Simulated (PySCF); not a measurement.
BeF2, charge -1, doublet, geometry from GFN2-xTB (such geometries of metal compounds can be far from the true shape) (a state made from the parent by changing its charge; the spin is typed, not shown lowest).

Here is a job for PySCF.
```python
from pyscf import gto, scf, solvent

mol = gto.Mole()
mol.atom = '''
    Be    0.16083742   -0.61394482    0.36901490
    F     1.18939795    0.12779708   -0.63035450
    F    -1.26088124    0.14506728    0.46634788
'''
mol.basis = '6-31g'
mol.charge = -1
mol.spin = 1
mol.verbose = 4
mol.build()

mf = scf.UHF(mol)
mf = mf.ddCOSMO()
mf.with_solvent.eps = 8.93
mf.kernel()
```

Question: Estimate the HOMO energy that HF/6-31G, ddCOSMO(dichloromethane) (PySCF) returns for this input.

Answer: -5.55 eV

Question: Predict the nuclear repulsion energy from HF/6-31G, ddCOSMO(dichloromethane).

Answer: 39.5645 Eh

Question: Give the <S^2> at the level HF/6-31G, ddCOSMO(dichloromethane).

Answer: 0.751

Question: Predict the Mulliken (on the basis functions themselves) charges in atom order from HF/6-31G, ddCOSMO(dichloromethane).

Answer: Be1 0.39, F2 -0.69, F3 -0.69

These values belong to the state on which the SCF converged, which isn't shown to be the lowest.
